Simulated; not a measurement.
Molecular dynamics of LiH16ClO8

input.yaml

```yaml
crystal:
  lattice:
    - [6.573138, 0.0, 0.0]
    - [0.0, 6.573138, 0.0]
    - [0.0, 0.0, 6.573138]
  atoms:
    - { symbol: O, position: [0.82432573, 0.94011812, 0.44344949] }
    - { symbol: H, position: [0.69292889, 0.88642889, 0.38710672] }
    - { symbol: H, position: [0.88310237, 1.01113658, 0.32443483] }
    - { symbol: O, position: [0.07341066, 0.097702, 0.81376565] }
    - { symbol: H, position: [0.01940571, 0.23614592, 0.78598708] }
    - { symbol: H, position: [0.01898929, 0.01951245, 0.69938652] }
    - { symbol: O, position: [0.49477943, 0.05691388, -0.0439621] }
    - { symbol: H, position: [0.59367389, 0.16045255, -0.08361103] }
    - { symbol: H, position: [0.37319787, 0.0904958, -0.12541633] }
    - { symbol: O, position: [0.76207797, 0.59555023, 0.09708329] }
    - { symbol: H, position: [0.85200689, 0.61918607, 0.21572816] }
    - { symbol: H, position: [0.84792549, 0.53968492, -0.01242878] }
    - { symbol: O, position: [0.55529189, 0.27920454, 0.58320169] }
    - { symbol: H, position: [0.4381432, 0.32656049, 0.5006874] }
    - { symbol: H, position: [0.60770979, 0.15582132, 0.51697745] }
    - { symbol: O, position: [0.44797155, 0.83532817, 0.28865082] }
    - { symbol: H, position: [0.34681646, 0.73052821, 0.33272726] }
    - { symbol: H, position: [0.37552467, 0.95567094, 0.24120096] }
    - { symbol: O, position: [0.3206738, 0.66000698, 0.82643871] }
    - { symbol: H, position: [0.18137522, 0.66639566, 0.87530592] }
    - { symbol: H, position: [0.30705165, 0.60493307, 0.68842158] }
    - { symbol: O, position: [0.88108723, 0.46841822, 0.72641776] }
    - { symbol: H, position: [0.97101145, 0.4935363, 0.6084332] }
    - { symbol: H, position: [0.75226118, 0.4138922, 0.66288095] }
    - { symbol: Li, position: [0.53815126, 0.76022484, 1.0036881] }
    - { symbol: Cl, position: [0.18212325, 0.47525887, 0.37385538] }
basis:
  ecutwfc: 420.0
kpoints:
  mp_grid: { grid: [1, 1, 1] }
hamiltonian:
  xc: pbe
  dispersion: d3bj
scf:
  occupations: { method: fermi_dirac, width: 0.05 }
  lower_state_search: "off"
md:
  timestep: 0.75
  n_steps: 300
  ensemble: nvt_langevin
  temperature: 350.0
  initial_velocities: maxwell_boltzmann
  seed: 257953
  friction: 0.02
```

Launched with:

```bash
$ dft run input.yaml --threads 1 --pin off --max-ram 3072MiB --backend cpu --events-out ev --progress --plain --runs-dir out
```

It starts from a partly relaxed structure (largest force component 0.99 eV/Å).

Output, in part (step lines):

```
md step     0: t =     0.00 fs  T =   336.5 K  F+E_penalty+E_count = -6085.73557825 eV  E_kin = 1.131025 eV  (8 SCF iters)
md step    65: t =    48.75 fs  T =   303.7 K  F+E_penalty+E_count = -6085.13433716 eV  E_kin = 1.020714 eV  (6 SCF iters)
md step    66: t =    49.50 fs  T =   355.5 K  F+E_penalty+E_count = -6085.16407224 eV  E_kin = 1.194739 eV  (7 SCF iters)
md step    67: t =    50.25 fs  T =   351.8 K  F+E_penalty+E_count = -6085.18159962 eV  E_kin = 1.182263 eV  (6 SCF iters)
md step    68: t =    51.00 fs  T =   327.5 K  F+E_penalty+E_count = -6085.14431346 eV  E_kin = 1.100593 eV  (7 SCF iters)
md step    69: t =    51.75 fs  T =   300.2 K  F+E_penalty+E_count = -6085.06106006 eV  E_kin = 1.008861 eV  (7 SCF iters)
md step    70: t =    52.50 fs  T =   270.8 K  F+E_penalty+E_count = -6084.99545490 eV  E_kin = 0.909950 eV  (8 SCF iters)
md step    71: t =    53.25 fs  T =   296.2 K  F+E_penalty+E_count = -6085.00981182 eV  E_kin = 0.995442 eV  (7 SCF iters)
[... lines left out ...]
```

The steps, from the saved trajectory:

```tsv
time (fs)	T (K)	potential energy less start (eV)
0.0	337	0.000
7.5	269	0.407
15.0	217	0.722
22.5	276	0.555
30.0	361	0.532
37.5	314	0.475
45.0	294	0.676
52.5	271	0.740
60.0	341	0.376
67.5	255	0.649
75.0	264	0.517
82.5	240	0.624
90.0	292	0.511
97.5	258	0.517
105.0	262	0.467
112.5	286	0.458
120.0	297	0.555
127.5	355	0.451
135.0	327	0.550
142.5	363	0.487
150.0	384	0.623
157.5	375	0.732
165.0	384	0.604
172.5	328	0.498
180.0	329	0.636
187.5	367	0.462
195.0	328	0.472
202.5	316	0.523
210.0	337	0.387
217.5	220	0.492
225.0	294	0.497
```

The run went to its last step. A run of 0.23 ps of so small a system gives no equilibrium averages. Limits of this set-up: coarse k mesh.

Mean squared displacements from the first frame to the last, about the centre of mass: O 0.36 Å², H 0.52 Å², Li 0.10 Å², Cl 0.20 Å².

Last frame:

```xyz
26
Lattice="6.5731 0.0000 0.0000 0.0000 6.5731 0.0000 0.0000 0.0000 6.5731" Properties=species:S:1:pos:R:3
O 5.064 6.663 2.317
H 4.465 5.870 2.362
H 5.383 6.844 1.446
O 0.011 0.641 5.716
H -0.025 1.576 5.276
H -0.316 0.013 5.072
O 2.663 0.420 -0.262
H 3.061 1.022 -0.902
H 1.718 0.534 -0.459
O 5.467 4.591 -0.005
H 5.779 4.253 0.860
H 5.775 4.000 -0.690
O 3.579 1.883 3.530
H 2.722 2.079 3.028
H 4.285 1.352 3.022
O 2.983 5.264 2.075
H 2.284 4.577 2.320
H 2.556 6.160 2.007
O 2.479 3.899 5.402
H 2.077 3.418 6.214
H 2.925 3.187 4.847
O 5.907 3.130 4.542
H 6.362 3.356 3.655
H 5.085 2.667 4.316
Li 3.472 5.168 6.651
Cl 1.244 2.922 1.856
```

Run time: 2.9 min on 1 thread of AMD EPYC 9R45 96-Core Processor (Zen 5), with other jobs on the host, peak memory 0.49 GiB.
